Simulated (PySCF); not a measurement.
## How methods differ on the ionisation energy of Rn+

Rn+ [Xe] 4f14 5d10 6s2 6p5 (2P) → Rn(2+) [Xe] 4f14 5d10 6s2 6p4 (3P), as a difference of total energies. Calculation: PySCF 2.14, in aug-cc-pwCVTZ-PP with ECP60MDF (8s7p6d4f1g, 96 functions); scalar relativity through the core potential. Correlated levels: valence: 5s2 5p6 5d10 frozen. The calculations carry no spin-orbit coupling.

| method | ionisation energy (eV) |
| --- | --- |
| UHF | 18.832 |
| MP2 (valence) | 19.548 |
| SCS-MP2 (valence) | 19.557 |
| CCSD (valence) | 19.584 |
| CCSD(T) (valence) | 19.617 |

Question: How much does correlation contribute at CCSD(T) (valence)?

Answer: 19.617 − (18.832) = 0.785 eV, measured against UHF.

Spin-orbit coupling is strong in these open shells (close to jj coupling). The scalar numbers leave it out and a first-order estimate fails, so it can dominate the gap to the real levels.

Errors of the correlated levels include the incompleteness of this basis and the frozen core.

For comparison: 18.99 ± 0.06 eV (theoretical estimate listed by NIST; NIST Atomic Spectra Database, ionization energies).
